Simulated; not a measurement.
Isolated molecules relaxed with PBE0-D4/def2-TZVP; ΔE leaves out vibrations. CBS: MP2 limit from def2 TZ/QZ plus the TZ coupled-cluster correction, frozen cores. Functionals use def2-TZVPP. B3LYP here is the variant with VWN-RPA as its local correlation; programs differ in this. HSE06 is defined as in plane-wave codes. One conformer a species, not always the lowest.

`[BH2][AlH][CH2]OC` + `SBS` → `BSBS` + `CO[CH2][AlH2]`  (cleavage of the B–Al bond)

| level | ΔE (kJ/mol) | difference from CCSD(T)/CBS |
| --- | --- | --- |
| LDA (SPW92) | -74.8 | 40.9 |
| PBE-D4 | -87.8 | 27.9 |
| revPBE-D4 | -91.0 | 24.7 |
| BLYP-D4 | -101.5 | 14.2 |
| r2SCAN-D4 | -98.4 | 17.3 |
| PBE0-D4 | -100.2 | 15.5 |
| B3LYP-D4 | -109.9 | 5.8 |
| r2SCANh-D4 | -102.4 | 13.3 |
| r2SCAN0-D4 | -107.6 | 8.1 |
| BHLYP-D4 | -121.2 | -5.5 |
| CAM-B3LYP-D4 | -115.5 | 0.2 |
| ωB97X-V | -113.8 | 1.9 |
| ωB97M-V | -113.8 | 1.9 |
| B2PLYP | -119.6 | -3.9 |
| PBE | -90.6 | 25.1 |
| revPBE | -97.1 | 18.6 |
| BLYP | -107.2 | 8.5 |
| r2SCAN | -99.0 | 16.7 |
| PBE0 | -102.6 | 13.1 |
| B3LYP | -114.4 | 1.3 |
| r2SCANh | -103.1 | 12.6 |
| r2SCAN0 | -108.4 | 7.3 |
| HSE06 | -102.3 | 13.4 |
| BHLYP | -125.1 | -9.4 |
| LC-ωPBE | -111.0 | 4.7 |
| RPA@PBE/def2-TZVPP | -118.0 | -2.3 |
| HF/def2-SVP | -146.6 | -30.9 |
| CCSD/def2-SVP | -122.6 | -6.9 |
| CCSD(T)/def2-SVP | -120.2 | -4.5 |
| HF/def2-TZVPP | -145.8 | -30.1 |
| MP2/def2-TZVPP | -126.1 | -10.4 |
| SCS-MP2/def2-TZVPP | -128.2 | -12.5 |
| CCSD/def2-TZVPP | -118.3 | -2.6 |
| CCSD(T)/def2-TZVPP | -114.6 | 1.1 |
| HF/def2-QZVPP | -146.3 | -30.6 |
| MP2/def2-QZVPP | -126.9 | -11.2 |
| SCS-MP2/def2-QZVPP | -129.3 | -13.6 |
| HF/CBS(def2) | -146.4 | -30.7 |
| MP2/CBS(def2) | -127.2 | -11.5 |
| CCSD/CBS(def2) | -119.4 | -3.7 |
| CCSD(T)/CBS | -115.7 | 0 |

Largest T1 diagnostic among the species: 0.015.

At CCSD(T), def2-SVP lies −4.5 kJ/mol from the extrapolated value and def2-TZVPP +1.1 kJ/mol. From PBE to PBE0 (25 % exact exchange), in def2-TZVPP and without D4, ΔE moves by −12.0 kJ/mol. In def2-TZVPP, CCSD(T) changes the Hartree–Fock value by +31.2 kJ/mol (the triples alone add +3.7 kJ/mol) and MP2 changes it by +19.7 kJ/mol.

CCSD(T)/CBS has its own doubt, a few kJ/mol and more with outer-core shells, so smaller differences from it don't rank the levels.

Wall-clock times of runs on species here (6 to 13 atoms): BLYP-D4/def2-TZVPP single point (4 runs), 0.95 to 2.9 s each; LC-wPBE/def2-TZVPP single point (3 runs), 1.2 to 3.8 s each; PBE-D4/def2-TZVPP single point (4 runs), 1.2 to 7.5 s each; r2SCANh-D4/def2-TZVPP single point (4 runs), 2 to 7 s each; wB97M-V/def2-TZVPP single point (4 runs), 4.8 to 17 s each; PBE0-D4/def2-TZVP vibrational analysis (4 runs), 46 s to 3.2 min each. They ran on 2 to 4 threads of various AMD EPYC, Arm Neoverse and Intel Xeon processors (where recorded). Some hosts were shared, so the times are rough. The program was a development build.
